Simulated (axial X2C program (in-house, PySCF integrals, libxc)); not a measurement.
## RgCl: cheaper levels and CCSD(T), 2c

All values were computed with an in-house all-electron X2C program for linear molecules (integrals from PySCF). Two-component (2c) means X2C with spin–orbit coupling and atomic mean-field two-electron Coulomb and Gaunt terms. Basis: Rg dyall-cv3z [14s16p12d8f4g], Cl dyall-av3z [9s8p3d2f] (cores contracted in-house); Gaussian nuclei, density fitting, unrestricted open shells. Masses: Rg 282 u (mass number), Cl 34.969 u.

State: Ω = 0 (closed shell); fragments Rg + Cl.

```json
{"level": "PBE0", "Re (Å)": "2.203", "ωe (cm⁻¹)": "415.7", "De (eV)": "1.97"}
{"level": "HF", "Re (Å)": "2.215", "ωe (cm⁻¹)": "426.7", "De (eV)": "0.345"}
{"level": "CCSD", "Re (Å)": "2.213", "ωe (cm⁻¹)": "413.8", "De (eV)": "1.65"}
{"level": "TPSSh", "Re (Å)": "2.220", "ωe (cm⁻¹)": "398.2", "De (eV)": "2.03"}
```

Correlated methods: 18 electrons correlated (number of frozen shells: Rg 6 s, 5 p, 3 d, 2 f; Cl 2 s, 1 p), 312 virtual spin orbitals or spinors in MP2, 110 natural virtuals in coupled cluster.

CCSD(T), same Hamiltonian and basis:

Re = 2.218 Å, ωe = 403.2 cm⁻¹; T1 = 0.022 (Lee–Taylor normalisation).

Give the differences from CCSD(T) in the columns below.



```tsv
level	ΔRe (Å)	Δωe (cm⁻¹)
PBE0	-0.015	12
HF	-0.003	24
CCSD	-0.005	11
TPSSh	0.002	-5
```

Occupations by symmetry block were frozen at the best pattern of an incomplete PBE0 search. Closed shells are restricted here (equal orbitals for both partners); the stretched side of such a curve lies too high. Dissociation energies refer to the lowest single-determinant-based atoms at the same level and basis. De is not given where an atomic determinant may have missed its ground term or J level, or where the truncated virtual space spoils (T). CCSD and (T) use frozen natural virtuals with an MP2 correction for the truncation; (T) itself is uncorrected, so its De runs slightly low. The 2c atoms are single determinants rather than J levels; their spin–orbit lowering is only partly caught, and De is too large by that part. This holds for PBE0, TPSSh. Without a current term, density functionals place determinants with orbital angular momentum somewhat too high. PBE0 can misorder states that lie within some tenths of an eV, so this need not be the ground state of the molecule. The nearest other 2c determinant of the search, Ω = 2, lies 0.51 eV up at the distance of the search.

Timing: 4 timed runs behind this (inputs of 2 atoms) took 12 s to 4.1 min of wall time each, on one thread of Intel Xeon at 2.3 GHz. The hosts were shared with other jobs.
